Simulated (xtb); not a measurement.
H4As2F4Ga2, singlet, geometry from GFN2-xTB (such geometries of metal compounds can be far from the true shape).

Here is a job for xtb.
```
$ xtb mol.xyz --gfn 2 --json

# file mol.xyz
12

Ga     1.26531324     1.17305256     0.54146804
Ga    -0.96081441    -1.08955435    -0.41090801
As     0.32204040     3.33058346     0.07443057
H     -0.22281434     3.36374378     1.48172250
H     -0.90975277     2.61474262    -0.38571392
F      2.73892581     0.41405079     1.17682113
F      0.72150626    -0.11475080    -1.06864127
As    -0.84601771    -3.47434229    -0.41827585
H     -1.55210633    -3.47678547     0.91491276
H      0.47260851    -3.35986031     0.28907711
F     -0.19809595    -0.14818381     1.27370445
F     -2.14413035     0.18374569    -0.82638047
```

### Question
What does this run give for the partial charges in atom order, total energy?

### Answer

The partial charges in atom order is Ga1 0.29, Ga2 0.26, As3 0.22, H4 0.03, H5 0.07, F6 -0.28, F7 -0.30, As8 0.22, H9 0.03, H10 0.05, F11 -0.30, F12 -0.30 and the total energy is -28.4616 Eh.
